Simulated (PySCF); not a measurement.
## Electron correlation in At (astatine, neutral)

[Xe] 4f14 5d10 6s1 6p6, 2S determinant (an excited configuration). Calculation: PySCF 2.14, in x2c-TZVPPall with one added diffuse shell each of s, p, d, f type (12s8p7d4f, 99 functions); the spin-free X2C one-electron Hamiltonian (Gaussian nucleus). Frozen: [Kr] 4d10 4f14; 25 electrons correlated.

```
  level  correlation energy (mhartree)
   CCSD                        -705.63
    (T)                        -227.73
CCSD(T)                        -933.36
```

Diagnostics: T1 = 0.027, D1 = 0.1099, largest double amplitude 0.471.

Q: Is a single reference adequate?

A: Not fully. A double-excitation amplitude exceeds 0.15, a sign of near-degeneracy.

This basis was not built for core-valence correlation, so the inner-shell part is incomplete.
